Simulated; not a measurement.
Ru+, configuration [Ar] 3d10 4s1 4p6 4d8 (not the ground configuration). All-electron calculation, Dirac Kohn-Sham, exchange-only B88, spin-unpolarised, spherical densities, finite nucleus; open shells fill j = l - 1/2 first; Fermi nuclear charge, rms radius 4.4809 fm. Program: a radial shooting solver on a logarithmic mesh with Libxc functionals.

Normalised radial functions P(r) = r R(r) (large component), r in bohr:

r,3d3/2,3d5/2,4d3/2
0.002253,0.0000,0.0000,0.0000
0.002581,0.0001,0.0000,0.0000
0.002934,0.0001,0.0001,0.0000
0.003361,0.0001,0.0001,0.0000
0.003851,0.0002,0.0001,0.0001
0.004412,0.0002,0.0002,0.0001
0.005054,0.0003,0.0003,0.0001
0.005791,0.0005,0.0004,0.0002
0.006634,0.0007,0.0006,0.0002
0.007601,0.0010,0.0008,0.0003
0.008708,0.0015,0.0012,0.0005
0.009977,0.0022,0.0018,0.0007
0.01143,0.0031,0.0027,0.0010
0.0131,0.0045,0.0040,0.0014
0.01488,0.0064,0.0057,0.0020
0.01705,0.0092,0.0082,0.0028
0.01954,0.0132,0.0119,0.0041
0.02238,0.0188,0.0172,0.0058
0.02564,0.0267,0.0247,0.0083
0.02938,0.0378,0.0352,0.0117
0.03366,0.0531,0.0498,0.0164
0.03856,0.0740,0.0699,0.0229
0.04418,0.1024,0.0972,0.0316
0.05062,0.1404,0.1340,0.0432
0.05799,0.1903,0.1825,0.0585
0.06644,0.2549,0.2456,0.0783
0.07612,0.3368,0.3257,0.1031
0.08651,0.4315,0.4189,0.1317
0.09911,0.5523,0.5379,0.1677
0.1136,0.6934,0.6776,0.2092
0.1301,0.8523,0.8353,0.2547
0.149,1.0230,1.0055,0.3018
0.1708,1.1964,1.1792,0.3465
0.1956,1.3598,1.3438,0.3835
0.2241,1.4979,1.4843,0.4062
0.2568,1.5947,1.5844,0.4074
0.2942,1.6355,1.6291,0.3803
0.3371,1.6102,1.6083,0.3196
0.3862,1.5167,1.5191,0.2229
0.4424,1.3615,1.3677,0.0922
0.5028,1.1724,1.1811,-0.0563
0.5761,0.9458,0.9560,-0.2307
0.66,0.7161,0.7265,-0.4077
0.7562,0.5058,0.5151,-0.5711
0.8663,0.3308,0.3384,-0.7048
0.9925,0.1984,0.2040,-0.7955
1.137,0.1080,0.1117,-0.8362
1.303,0.0528,0.0549,-0.8280
1.493,0.0229,0.0240,-0.7787
1.71,0.0087,0.0092,-0.6994
1.959,0.0028,0.0030,-0.6018
2.245,0.0008,0.0008,-0.4968
2.551,0.0002,0.0002,-0.3989
2.923,0.0000,0.0000,-0.3022
3.348,0.0000,0.0000,-0.2177
3.836,0.0000,0.0000,-0.1482
4.395,0.0000,0.0000,-0.0945
5.035,0.0000,0.0000,-0.0560
5.769,0.0000,0.0000,-0.0304

3d3/2: eigenvalue -285.28 eV, 0 radial nodes, <r> = 0.382 bohr, 90 % of the charge inside 0.608 bohr. 3d5/2: eigenvalue -280.95 eV, 0 radial nodes, <r> = 0.385 bohr, 90 % of the charge inside 0.613 bohr. 4d3/2: eigenvalue -12.717 eV, 1 radial node at r = 0.480 bohr, <r> = 1.59 bohr, 90 % of the charge inside 2.57 bohr.

Cost: the run behind this took 0.1 s of wall time on one thread of Arm Neoverse V2. The host was shared with other jobs, which can slow a run.
